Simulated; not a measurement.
`[CH3][AlH][C]1(O)BC1` → Al• + B• + 3 C• + 8 H• + O•  (atomization)

Calculated with an electronic-structure code (gas phase, PBE0-D4/def2-TZVP geometries, no zero-point term in ΔE). CCSD(T)/CBS is the MP2 limit (def2-TZVPP, def2-QZVPP) plus CCSD(T) − MP2 in def2-TZVPP, frozen cores. This one scheme is used for every species, atoms too. DFT in def2-TZVPP. No spin–orbit coupling; open shells (•) take unrestricted orbitals. Spin–orbit coupling would lower the free atoms: a little for Al, B, C, O. One conformer a species, not always the lowest.

CCSD(T)/CBS gives +1228.6 kcal/mol.

Task: Another level gave +1242.1 kcal/mol. Which?
A. CCSD/def2-TZVPP
B. r2SCAN-D4/def2-TZVPP
C. ωB97X-V/def2-TZVPP
D. r2SCAN/def2-TZVPP

Result: B. r2SCAN-D4 1242.1, r2SCAN 1240.4, CCSD/def2-TZVPP 1178.9, ωB97X-V 1234.6 kcal/mol.

Largest T1 diagnostic among the species: 0.018.

The D4 term adds +11.0 kcal/mol with B3LYP and +5.8 kcal/mol with PBE0; it sums over pairs of atoms, weighted by their polarisabilities, and B3LYP, whose exchange is more repulsive, gets the larger term. From PBE to PBE0 (25 % exact exchange), in def2-TZVPP and without D4, ΔE moves by −19.8 kcal/mol: exact exchange takes away binding that semilocal exchange gives to molecules.

B3LYP here is the variant with VWN-RPA as its local correlation; programs differ in this.

For atomizations the MP2-based limit and the directly extrapolated one differ by several kJ/mol either way, and by 10 to 25 for some Ge, Se and Sn compounds, so smaller differences from it don't rank the levels.

Wall times of runs on species here (14 atoms): PBE0-D4/def2-TZVPP single point, 3 s; r2SCAN-D4/def2-TZVPP single point, 4.6 s; wB97X-V/def2-TZVPP single point, 7.5 s; MP2/def2-QZVPP single point, 27 s; PBE0-D4/def2-TZVP relaxation, 4.6 min; CCSD(T)/def2-TZVPP single point, 9.4 min. They ran on 4 threads of Intel Xeon Platinum 8488C. The hosts were shared, so the times are rough. The program was a development build.
